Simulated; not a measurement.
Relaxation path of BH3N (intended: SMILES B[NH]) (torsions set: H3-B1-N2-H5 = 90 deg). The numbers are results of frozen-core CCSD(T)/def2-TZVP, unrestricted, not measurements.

```xyz
5

B     -0.4281     0.1055     0.1087
N      0.8334    -0.2299     0.0742
H     -1.2980    -0.6894     0.0717
H     -0.7768     1.2389     0.1761
H      1.6695    -0.4251    -0.4305
```
Charge 0, spin multiplicity 2.

Energy above the end point at the optimiser's evaluations (trial steps that it rejected included):

(evaluation, kcal/mol): (1, 2.35); (2, 1.05); (3, 0.40); (4, 0.29); (5, 0.16); (6, 0.14); (7, 0.12); (8, 0.11); (9, 0.06); (10, 0.02); (11, 0.03); (12, 0.02); (13, 0.00); (14, 0.32); (15, 0.00); (16, 0.00); (17, 0.29); (18, 0.00); (19, 0.00); (20, 0.00)

Distances along the way (Å):

```json
[
 {"evaluation": "1", "B1–N2": "1.31", "B1–H3": "1.18", "B1–H4": "1.19"},
 {"evaluation": "4", "B1–N2": "1.34", "B1–H3": "1.21", "B1–H4": "1.21"},
 {"evaluation": "8", "B1–N2": "1.35", "B1–H3": "1.20", "B1–H4": "1.21"},
 {"evaluation": "12", "B1–N2": "1.34", "B1–H3": "1.20", "B1–H4": "1.21"},
 {"evaluation": "16", "B1–N2": "1.34", "B1–H3": "1.20", "B1–H4": "1.21"},
 {"evaluation": "20", "B1–N2": "1.34", "B1–H3": "1.20", "B1–H4": "1.21"}
]
```

Outcome: the intended bonds are there; minimum (Cs). <S²> of the reference = 0.77.
